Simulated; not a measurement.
cis-Cr(phosphinine)2(CO)4 (C₁₄H₁₀CrO₄P₂). Total charge 0; singlet. Geometry PBE-D4/def2-SVP.

```xyz
31

C     0.288   -1.503   -2.999
C     1.532   -1.713   -3.604
C     2.762   -1.397   -3.001
C     2.853   -0.833   -1.717
C     1.746   -0.529   -0.916
C    -3.477   -0.123    0.586
C    -0.218    2.365    1.372
C     0.508    2.931    2.427
C     0.921    2.219    3.568
C     0.637    0.854    3.753
C    -0.074    0.071    2.837
C    -2.750   -1.321   -1.635
C    -1.620   -2.001    0.692
C    -2.050    1.213   -1.202
Cr   -1.863   -0.416   -0.287
O    -4.496    0.052    1.120
O    -3.305   -1.888   -2.490
O    -1.473   -2.973    1.316
O    -2.166    2.231   -1.755
P     0.104   -0.816   -1.413
P    -0.713    0.696    1.342
H    -0.632   -1.782   -3.537
H     1.546   -2.155   -4.615
H     3.690   -1.600   -3.556
H     3.857   -0.615   -1.314
H     1.901   -0.087    0.081
H    -0.506    2.992    0.513
H     0.771    4.000    2.357
H     1.487    2.751    4.346
H     0.996    0.368    4.676
H    -0.256   -0.993    3.056
```

Single mean-field runs in def2-TZVP are fitted with def2-universal-jkfit. The restricted singlet is unstable towards broken spin symmetry in Hartree–Fock (as tested in another run); at PBE-D4/def2-SVP, PBE-D4/def2-TZVP, r2SCAN-D4/def2-TZVP, PBE0-D4/def2-TZVP and others this wasn't settled.

(1) Estimate the orbital energies around the gap (eV) with PBE-D4/def2-SVP, PBE-D4/def2-TZVP, r2SCAN-D4/def2-TZVP, PBE0-D4/def2-TZVP, r2SCAN0-D4/def2-TZVP.

Answers

(1) 
```
orbital  PBE-D4/def2-SVP  PBE-D4/def2-TZVP  r2SCAN-D4/def2-TZVP  PBE0-D4/def2-TZVP  r2SCAN0-D4/def2-TZVP
 HOMO−9            -8.33             -8.39                -8.71              -9.81                -10.01
 HOMO−8            -7.95             -8.05                -8.35              -9.35                 -9.55
 HOMO−7            -7.75             -7.84                -8.12              -9.06                 -9.24
 HOMO−6            -7.08             -7.17                -7.39              -8.21                 -8.36
 HOMO−5            -7.02             -7.10                -7.31              -8.11                 -8.26
 HOMO−4            -6.78             -6.87                -7.09              -7.90                 -8.06
 HOMO−3            -6.67             -6.76                -6.98              -7.77                 -7.92
 HOMO−2            -5.47             -5.65                -5.80              -6.65                 -6.79
 HOMO−1            -5.29             -5.45                -5.58              -6.33                 -6.45
   HOMO            -5.13             -5.29                -5.43              -6.20                 -6.33
   LUMO            -2.46             -2.59                -2.50              -1.85                 -1.81
 LUMO+1            -2.38             -2.52                -2.43              -1.75                 -1.71
 LUMO+2            -2.07             -2.30                -2.18              -1.47                 -1.42
 LUMO+3            -1.92             -2.09                -1.96              -1.21                 -1.15
 LUMO+4            -1.66             -1.86                -1.68              -0.88                 -0.78
 LUMO+5            -1.48             -1.68                -1.49              -0.67                 -0.57
```

Wall time of the runs with 31 atoms in the input: PBE-D4/def2-SVP single point, 3.6 s; PBE0-D4/def2-TZVP single point, 4.2 s; PBE-D4/def2-TZVP single point, 4.7 s; r2SCAN-D4/def2-TZVP single point, 4.8 s; r2SCAN0-D4/def2-TZVP single point, 6 s. They ran on one NVIDIA H100 GPU, with 2 threads of AMD EPYC 7R13. Launch command: `dft run in.yaml --threads 2 --pin off --events-out ev --progress --plain --max-ram 22528MiB --backend cuda --devices 0, --max-vram 18GiB`. Each time covers all that its run computed. The hosts and some GPUs were shared, so the times are rough. The program was a development build.
